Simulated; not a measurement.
Neutral livermorium, configuration [Rn] 5f14 6d10 7s2 7p4 (a chosen configuration; the ground configuration is not known).

Method: scalar-relativistic Kohn-Sham, LDA (Slater exchange, Perdew-Wang correlation), spin-unpolarised, spherical densities, finite nucleus; Fermi nuclear charge, rms radius 6.12 fm (estimated from 0.836 A^(1/3) + 0.57 fm); computed with a radial shooting solver on a logarithmic mesh with Libxc functionals.

Energy parts (eV):
part                       energy
total                 -1404667.52
kinetic                1922273.29
electron-nucleus      -3800397.92
Hartree                 492687.94
exchange-correlation    -19230.83

Orbitals (lengths in bohr, moments of r in powers of bohr; <r^-3> diverges for s and p1/2; r(max) is where P^2 peaks):
orbital  occ.  eigenvalue (eV)    r(max)  <r^-3>      <r^4>
1s          2        -211842.0  0.004753       -  4.928e-08
2s          2        -43930.55   0.03189       -  5.836e-06
2p          6        -32109.93   0.03033  138200  7.703e-06
3s          2        -11885.89   0.09309       -  0.0002101
3p          6        -8749.274    0.1030   36960  0.0003328
3d         10        -6985.813   0.08572    3062  0.0002726
4s          2        -3464.536    0.2067       -   0.003900
4p          6        -2451.331    0.2349   10900   0.006680
4d         10        -1782.073    0.2380   855.6   0.008153
4f         14        -1179.380    0.1997   200.9   0.007231
5s          2        -938.8556    0.4098       -    0.05457
5p          6        -597.2614    0.4750    3218     0.1039
5d         10        -349.7387    0.5213   225.8     0.1738
6s          2        -191.4594    0.7995       -     0.8567
5f         14        -125.9400    0.5662   40.67     0.3605
6p          6         -94.6537    0.9729   713.7      2.152
6d         10         -26.5624     1.215   33.68      8.015
7s          2         -21.7193     1.737       -      27.26
7p          4          -5.4139     2.492   65.76      184.1

The highest occupied level is 7p at -5.414 eV. The density falls to 0.001 e/bohr^3 at r = 4.91 bohr. The electron density at the nucleus is 5.886e+07 e/bohr^3 (large components only). Summed over all electrons, <r^2> = 96.72 bohr^2, which gives a Langevin (diamagnetic) susceptibility term of -76.6 x 10^-6 cm^3/mol.

Cost: the calculation behind this took 7.9 s (wall time) on one thread (processor not recorded).
